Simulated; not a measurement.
Someone proposes this structure and relaxes it. Al2H4, start arrangement: two monomers face to face.

```xyz
6

Al     0.0000     0.0000    -1.7100
Al     0.0000     0.0000     1.7100
H      1.5200     0.0000    -1.7100
H     -1.5200     0.0000    -1.7100
H      0.0000     1.5200     1.7100
H      0.0000    -1.5200     1.7100
```
Charge 0, spin multiplicity 1.

Method: PBE/def2-TZVP, restricted as run.

After 7 energy evaluations the energy has fallen by 312.7 kJ/mol and the atoms rearrange to a network that is three-dimensional, 5 bonds (2 Al with 3 neighbours), SMILES [AlH2][AlH2]. Against the start: Newly counted as bonds: Al1–Al2 (3.42 → 2.60 Å). The end point (D2d): minimum.

Final geometry:
```xyz
6

Al     0.0000     0.0000    -1.2976
Al     0.0000     0.0000     1.2976
H      1.3621     0.0000    -2.1496
H     -1.3621     0.0000    -2.1496
H      0.0000     1.3621     2.1496
H      0.0000    -1.3621     2.1496
```

Bonds are judged by distance (1.2 times the sum of covalent radii, 1.32 for bridging hydrogen, 1.5 where pieces are held stiffly; atoms across a flat four-ring of two O, N, S or halogen bridges, and doubly bridged s-block atoms, are not joined).
